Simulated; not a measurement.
Reactions of `BC(O)OC`.

Program: an electronic-structure code. Geometries: PBE0-D4/def2-TZVP. ΔE: electronic, gas phase. CCSD(T)/CBS is the MP2 limit (def2-TZVPP, def2-QZVPP) plus CCSD(T) − MP2 in def2-TZVPP, frozen cores. This one scheme is used for every species. For Ga, Se outer-core shells are correlated without core-valence functions, which leaves a few kJ/mol of doubt a bond. Scalar relativity is left out up to krypton. One conformer a species, not always the lowest. Close contacts that the SMILES don't draw, and that count in the energies: O···B 1.65 Å in `BC(O)OC`; O···B 1.70 Å in `BC(O)OBCl`; O···B 1.66 Å in `BC(O)O`.

(1) Order these by ΔE at CCSD(T)/CBS, lowest first. (Best estimate.)
A. `BC(O)OC` + H₂Se → `COC(O)[SeH]` + BH₃
B. `BC(O)OC` + `N=C([SiH3])S` → `BSC(=N)[SiH3]` + `COCO`
C. `BC(O)OC` + `OBCl` → `BC(O)OBCl` + CH₃OH
D. `BC(O)OC` + `NCS` → `BNCS` + `COCO`
E. `BC(O)OC` + `[CH3][Ga]([CH3])[F]` → `B[CH2][Ga]([CH3])[F]` + `COCO`
F. `BC(O)OC` + `FC([SiH3])SS` → `BSC(F)[SiH3]` + `COC(O)S`
G. `BC(O)OC` + `N[SiH]([SiH3])Cl` → `CN[SiH]([SiH3])Cl` + `BC(O)O`
H. `BC(O)OC` + `NCS` → `BSCN` + `COCO`

Largest T1 diagnostic: 0.015, for `BSC(=N)[SiH3]`.

Answers

(1) D (-1.70 eV), H (-1.17 eV), B (-1.08 eV), F (-0.84 eV), E (-0.43 eV), G (-0.01 eV), C (+0.36 eV), A (+0.53 eV).

Wall-clock times of runs on species here (3 to 13 atoms): PBE0-D4/def2-TZVPP single point (21 runs), 0.45 to 5.5 s each; PBE0-D4/def2-TZVP vibrational analysis (16 runs), 3.5 s to 6.6 min each. They ran on 2 to 4 threads of various AMD EPYC, Arm Neoverse and Intel Xeon processors (where recorded). Some hosts were shared, and the program was a development build.
